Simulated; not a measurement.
Species: neutral cobalt. Configuration: [Ar] 3d7 4s2.

Calculated with a radial shooting solver on a logarithmic mesh with Libxc functionals: non-relativistic Kohn-Sham, PBEsol, spin-polarised, spherical densities, point nucleus; open shells are filled with parallel spins first.

Energy parts (hartree):
part                       energy
total                 -1381.25367
kinetic                1380.07147
electron-nucleus      -3293.05556
Hartree                 589.39771
exchange-correlation    -57.66729

Orbitals (lengths in bohr, moments of r in powers of bohr; <r^-3> diverges for s and p1/2; r(max) is where P^2 peaks):
| orbital | occ. | eigenvalue (hartree) | <r^4> | <1/r> | <r^-3> | r(max) |
|---|---|---|---|---|---|---|
| 1s up | 1 | -275.9225 | 0.00004819 | 26.50 | - | 0.03752 |
| 1s down | 1 | -275.9223 | 0.00004818 | 26.50 | - | 0.03752 |
| 2s up | 1 | -32.43139 | 0.01089 | 5.699 | - | 0.2163 |
| 2s down | 1 | -32.37119 | 0.01083 | 5.706 | - | 0.2161 |
| 2p up | 3 | -28.16204 | 0.008023 | 5.657 | 526.6 | 0.1733 |
| 2p down | 3 | -28.11712 | 0.007968 | 5.663 | 527.8 | 0.1732 |
| 3s up | 1 | -3.71050 | 0.8157 | 1.806 | - | 0.6764 |
| 3s down | 1 | -3.59041 | 0.8289 | 1.800 | - | 0.6772 |
| 3p up | 3 | -2.43644 | 1.108 | 1.681 | 66.48 | 0.6811 |
| 3p down | 3 | -2.31830 | 1.142 | 1.672 | 65.64 | 0.6824 |
| 3d up | 5 | -0.35811 | 6.143 | 1.306 | 6.050 | 0.6626 |
| 3d down | 2 | -0.25217 | 9.302 | 1.262 | 5.711 | 0.6698 |
| 4s up | 1 | -0.20679 | 160.5 | 0.4548 | - | 2.311 |
| 4s down | 1 | -0.18753 | 193.1 | 0.4327 | - | 2.410 |

The highest occupied level is 4s down at -5.103 eV. The spin density at the nucleus is 0.035 e/bohr^3 (1s -0.027, 2s -1.378, 3s 0.744, 4s 0.695), a Fermi contact field of 1.82 T.

The calculation behind this took 0.18 s of wall time on one thread (processor not recorded).
